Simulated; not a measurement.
Results of a calculation; reference values are marked as such.
Ionisation ladder of samarium, from Sm I to Sm XXII. Each ion is in the ground configuration listed by NIST, and IE = E(next ion) - E(this ion). Code: a radial shooting solver on a logarithmic mesh with Libxc functionals. Model: non-relativistic Kohn-Sham, LDA (Slater exchange, Perdew-Wang correlation), spin-unpolarised, spherical densities, point nucleus; relativity is left out, which matters for an element this heavy.

| species | configuration | E (hartree) | IE, Delta-SCF (eV) | -e(HOMO) (eV) | HOMO | <r> HOMO (bohr) | IE, NIST (eV) | kind | error (eV) |
|---|---|---|---|---|---|---|---|---|---|
| Sm I | [Xe] 4f6 6s2 | -10031.2336 | 5.787 | 3.492 | 6s | 4.50 | 5.644 | exp. | +0.143 |
| Sm II | [Xe] 4f6 6s1 | -10031.0209 | 10.629 | 8.177 | 6s | 4.07 | 11.08 | semi-emp. | -0.449 |
| Sm III | [Xe] 4f6 | -10030.6303 | 27.537 | 18.915 | 4f | 0.935 | 23.6 | semi-emp. | +3.987 |
| Sm IV | [Xe] 4f5 | -10029.6183 | 46.541 | 36.624 | 4f | 0.865 | 41.6 | semi-emp. | +4.901 |
| Sm V | [Xe] 4f4 | -10027.9080 | 67.836 | 56.836 | 4f | 0.815 | 62.7 | semi-emp. | +5.136 |
| Sm VI | [Xe] 4f3 | -10025.4151 | 88.589 | 79.166 | 4f | 0.775 | 87 | theory | +1.589 |
| Sm VII | [Kr] 4d10 4f4 5s2 5p4 | -10022.1595 | 100.04 | 89.186 | 4f | 0.792 | 103 | theory | -3.0 |
| Sm VIII | [Kr] 4d10 4f4 5s2 5p3 | -10018.4831 | 115.18 | 106.37 | 4f | 0.782 | 118 | theory | -2.8 |
| Sm IX | [Kr] 4d10 4f4 5s2 5p2 | -10014.2504 | 130.69 | 122.87 | 5p | 1.42 | 141 | theory | -10.3 |
| Sm X | [Kr] 4d10 4f4 5s2 5p1 | -10009.4476 | 146.53 | 138.56 | 5p | 1.39 | 158 | theory | -11.5 |
| Sm XI | [Kr] 4d10 4f4 5s2 | -10004.0628 | 175.29 | 161.55 | 4f | 0.751 | 179 | theory | -3.7 |
| Sm XII | [Kr] 4d10 4f3 5s2 | -9997.6210 | 203.81 | 189.29 | 4f | 0.723 | 208 | theory | -4.2 |
| Sm XIII | [Kr] 4d10 4f2 5s2 | -9990.1312 | 233.82 | 216.29 | 5s | 1.23 | 237 | theory | -3.2 |
| Sm XIV | [Kr] 4d10 4f1 5s2 | -9981.5386 | 247.45 | 238.21 | 5s | 1.20 | 257 | theory | -9.5 |
| Sm XV | [Kr] 4d10 4f1 5s1 | -9972.4448 | 265.83 | 256.69 | 5s | 1.19 | 276 | theory | -10.2 |
| Sm XVI | [Kr] 4d10 4f1 | -9962.6758 | 311.31 | 294.68 | 4f | 0.662 | 306.5 | semi-emp. | +4.8 |
| Sm XVII | [Kr] 4d10 | -9951.2353 | 478.90 | 461.35 | 4d | 0.621 | 474 | theory | +4.9 |
| Sm XVIII | [Kr] 4d9 | -9933.6360 | 514.46 | 496.57 | 4d | 0.613 | 506 | theory | +8.5 |
| Sm XIX | [Kr] 4d8 | -9914.7300 | 550.69 | 532.46 | 4d | 0.605 | 543 | theory | +7.7 |
| Sm XX | [Kr] 4d7 | -9894.4927 | 587.57 | 569.02 | 4d | 0.598 | 581 | theory | +6.6 |
| Sm XXI | [Kr] 4d6 | -9872.8998 | 625.10 | 606.23 | 4d | 0.591 | 617 | theory | +8.1 |
| Sm XXII | [Kr] 4d5 | -9849.9278 | 663.27 | 644.08 | 4d | 0.584 | 658 | theory | +5.3 |

Reference values: NIST Atomic Spectra Database (exp. = measured, semi-emp. = semi-empirical, theory = theoretical value adopted there). Errors are taken from the NIST values before rounding. The ionisation energy per charge of the ion left behind rises most, in proportion, at Sm III ([Xe] 4f6), from 5.315 to 9.179 eV. Against the entries that are not theoretical the mean signed error is +6.2 % and the largest +16.9 %. Relativity is left out here, which matters for elements this heavy. Spin polarisation and multiplet splitting are left out, so open shells lie too high by an amount that depends on their filling.

Beside tabulated values, note that spin-unpolarised runs miss the spin-polarisation part of the exchange energy of open shells.

Timing: 23 timed runs behind this needed 0.07 to 0.11 s of wall time each (median 0.09 s), on one thread (processor not recorded).
